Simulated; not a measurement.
Values are calculated unless marked as measured or tabulated.
Fm3+, 97 electrons, occupied as [Rn] 5f11.

Code: a radial shooting solver on a logarithmic mesh with Libxc functionals. Model: Dirac Kohn-Sham, PBE, spin-unpolarised, spherical densities, finite nucleus; open shells are shared between the two j in proportion to 2j + 1; Fermi nuclear charge, rms radius 5.89 fm (estimated from 0.836 A^(1/3) + 0.57 fm).

Energy parts (eV):
total: -949118.41
kinetic: 1221505.25
electron-nucleus: -2502337.17
Hartree: 346950.14
exchange-correlation: -15236.63

Orbitals (lengths in bohr, moments of r in powers of bohr):
orbital,occ.,eigenvalue (eV),<r^4>
1s1/2,2,-142167.4,1.242e-07
2s1/2,2,-27456.37,0.00001609
2p1/2,2,-26596.39,8.904e-06
2p3/2,4,-20750.28,0.00001968
3s1/2,2,-7131.710,0.0005712
3p1/2,2,-6728.683,0.0004749
3p3/2,4,-5352.531,0.0008437
3d3/2,4,-4717.043,0.0005220
3d5/2,6,-4452.605,0.0006114
4s1/2,2,-1922.928,0.01112
4p1/2,2,-1734.578,0.01105
4p3/2,4,-1361.010,0.01837
4d3/2,4,-1063.292,0.01836
4d5/2,6,-996.9599,0.02098
4f5/2,6,-604.6671,0.01953
4f7/2,8,-586.2432,0.02080
5s1/2,2,-464.2728,0.1812
5p1/2,2,-386.2703,0.2087
5p3/2,4,-289.4990,0.3516
5d3/2,4,-175.1284,0.5397
5d5/2,6,-160.7819,0.6284
5f5/2,4.71429,-35.7018,3.535
5f7/2,6.28571,-33.6157,4.066
6s1/2,2,-88.7226,4.253
6p1/2,2,-65.1002,6.596
6p3/2,4,-49.4223,12.87

The highest occupied level is 5f7/2 at -33.616 eV. The density falls to 0.001 e/bohr^3 at r = 3.33 bohr. Summed over all electrons, <r^2> = 48.17 bohr^2, which gives a Langevin (diamagnetic) susceptibility term of -38.2 x 10^-6 cm^3/mol. For comparison, the ionisation energy in NIST's Atomic Spectra Database is 39.3 eV (semi-empirical). In exact Kohn-Sham theory the highest level is minus the ionisation energy, but local and semilocal functionals leave it too shallow, through self-interaction and a potential that decays too fast; potentials with the right tail come closer.

Beside tabulated values, note that spin-unpolarised runs miss the spin-polarisation part of the exchange energy of open shells.

Time and hardware: the calculation behind this took 0.26 s of wall time on one thread (processor not recorded).
